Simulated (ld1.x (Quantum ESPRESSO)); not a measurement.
## Pseudopotential generation for astatine: TM, Wu–Cohen, fully relativistic.

```
Element                 : astatine (At)
Generator               : ld1.x (Quantum ESPRESSO) 7.5
Type                    : norm-conserving Troullier–Martins (Kleinman–Bylander form)
Functional              : Wu–Cohen
Relativity              : fully relativistic
Frozen core             : [Xe]
Valence charge          : 31
Reference configuration : 4f14 5d10 6s2 6p5
Partial waves           : 6s (bound): rc 1.45 bohr; 6p (bound): rc 1.75 bohr; 5d (bound): rc 1.55 bohr; 4f (bound): rc 0.60 bohr
Local potential         : all-electron potential smoothed inside 1.60 bohr (lloc = -2)
Core correction         : Bessel-smoothed model core inside 0.60 bohr
```

Open shells are filled in proportion to 2j + 1 (rel_dist='average').

Problem. Is a potential produced?

Solution. No. ld1.x (Quantum ESPRESSO) 7.5 stopped with "run_pseudo: Errors in PS-KS equation": the pseudo-atom solver did not find the valence states with the expected number of nodes, which is the usual sign of a ghost state. Before that it printed "Warning: n=4, l=3 expected 0 nodes, found 1".

Run time: the calculation behind this lasted 0.76 s of wall time on one thread (processor not recorded).
